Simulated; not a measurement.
## Energy profile

The step: CH₆Si ([CH3][SiH3]) + NH₃ + HF → SiH₃F ([F][SiH3]) + CH₄ + NH₃; bonds formed: Si1–F7, C2–H8, H6–N9; bonds broken: Si1–C2, H6–F7, H8–N9 (atoms numbered as in the saddle structure below).

```xyz
14
angstrom
Si -1.3920 -0.0367 -0.1707
C 0.0745 0.0880 1.3182
H -1.1228 -0.7611 -1.4645
H -1.7721 -1.2935 0.6099
H -2.6996 0.6634 0.0046
H 1.0925 0.6399 -1.4766
F -0.6696 1.4036 -0.7899
H 0.7396 -0.1375 0.0483
N 1.5054 -0.1427 -0.9682
H 0.8532 0.8453 1.4753
H 0.3008 -0.8342 1.8539
H -0.7908 0.5282 1.8386
H 1.3975 -0.9896 -1.5135
H 2.4833 0.0268 -0.7654
```

Electronic energies by CCSD(T) at an estimated basis limit (MP2 extrapolated from triple and quadruple zeta, plus CCSD(T) − MP2 in triple zeta), on PBE0-D4/def2-TZVP structures; CH$_{10}$FNSi, closed shell; no counterpoise correction. Program: an electronic-structure code. Basis: def2-TZVPP and def2-QZVPP. Cores are frozen in the correlated methods. Extrapolation: Hartree–Fock as exp(−7.88 √X), correlation as X^−2.97.

(1) Give the profile in eV, counted from the separated reactants. (To be estimated.)

T1 diagnostic: at most 0.011.

Results:

(1) The calculation gives:
```tsv
point	eV
separated: CH$_{6}$Si (linked as [CH3][SiH3]; Si1, C2, H3, H4, H5, H10, H11, H12; singlet) + HF (H6, F7; singlet) + NH$_{3}$ (H8, N9, H13, H14; singlet)	0.000
start structure	-0.661
saddle	1.160
end structure	-1.570
separated: SiH$_{3}$F (linked as [F][SiH3]; Si1, H3, H4, H5, F7; singlet) + CH$_{4}$ (C2, H8, H10, H11, H12; singlet) + NH$_{3}$ (H6, N9, H13, H14; singlet)	-1.378
```

For scale, one of the runs: CCSD(T)/def2-TZVPP, 275 basis functions, launched by `dft run in.yaml --threads 8 --pin off --events-out ev --progress --plain --max-ram 19148MiB`. Time: 65 s of wall clock on 8 CPU threads of an Intel Xeon Platinum 8375C; the host was shared. Peak host memory: 7.6 GiB.
